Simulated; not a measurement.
Sn3+, configuration [Kr] 4d10 5s1.

All-electron calculation, Dirac Kohn-Sham, OLYP, spin-unpolarised, spherical densities, finite nucleus; Fermi nuclear charge, rms radius 4.6519 fm. Program: a radial shooting solver on a logarithmic mesh with Libxc functionals.

Energy parts (eV):
total: -168149.963
kinetic: 177047.648
electron-nucleus: -406766.533
Hartree: 66114.569
exchange-correlation: -4545.647

Orbitals (lengths in bohr, moments of r in powers of bohr; r(max) is where P^2 peaks):
| orbital | occ. | eigenvalue (eV) | <1/r> | r(max) | small-component weight |
|---|---|---|---|---|---|
| 1s1/2 | 2 | -29020.70 | 53.08 | 0.01878 | 3.37e-02 |
| 2s1/2 | 2 | -4408.842 | 12.31 | 0.1062 | 7.14e-03 |
| 2p1/2 | 2 | -4120.827 | 12.29 | 0.08180 | 7.16e-03 |
| 2p3/2 | 4 | -3890.243 | 11.45 | 0.08632 | 6.84e-03 |
| 3s1/2 | 2 | -875.3796 | 4.354 | 0.3077 | 2.07e-03 |
| 3p1/2 | 2 | -758.3630 | 4.263 | 0.2940 | 2.01e-03 |
| 3p3/2 | 4 | -716.1869 | 4.056 | 0.3043 | 1.92e-03 |
| 3d3/2 | 4 | -509.5593 | 3.903 | 0.2490 | 1.81e-03 |
| 3d5/2 | 6 | -500.8339 | 3.850 | 0.2520 | 1.78e-03 |
| 4s1/2 | 2 | -163.6876 | 1.707 | 0.7455 | 5.56e-04 |
| 4p1/2 | 2 | -124.7365 | 1.591 | 0.7715 | 4.96e-04 |
| 4p3/2 | 4 | -117.1509 | 1.524 | 0.7962 | 4.69e-04 |
| 4d3/2 | 4 | -55.9596 | 1.246 | 0.8794 | 3.30e-04 |
| 4d5/2 | 6 | -54.8878 | 1.229 | 0.8888 | 3.23e-04 |
| 5s1/2 | 1 | -35.5383 | 0.6085 | 1.889 | 9.63e-05 |

The highest occupied level is 5s1/2 at -35.538 eV. For comparison, the ionisation energy in NIST's Atomic Spectra Database is 40.74 eV (measured). In exact Kohn-Sham theory the highest level is minus the ionisation energy, but local and semilocal functionals leave it too shallow, through self-interaction and a potential that decays too fast; potentials with the right tail come closer. Summed over all electrons, <r^2> = 27.98 bohr^2, which gives a Langevin (diamagnetic) susceptibility term of -22.2 x 10^-6 cm^3/mol. The electron density at the nucleus is 1.911e+05 e/bohr^3.

Beside tabulated values, note that spin-unpolarised runs miss the spin-polarisation part of the exchange energy of open shells.

Run time: the run behind this took 0.1 s of wall time on one thread (processor not recorded).
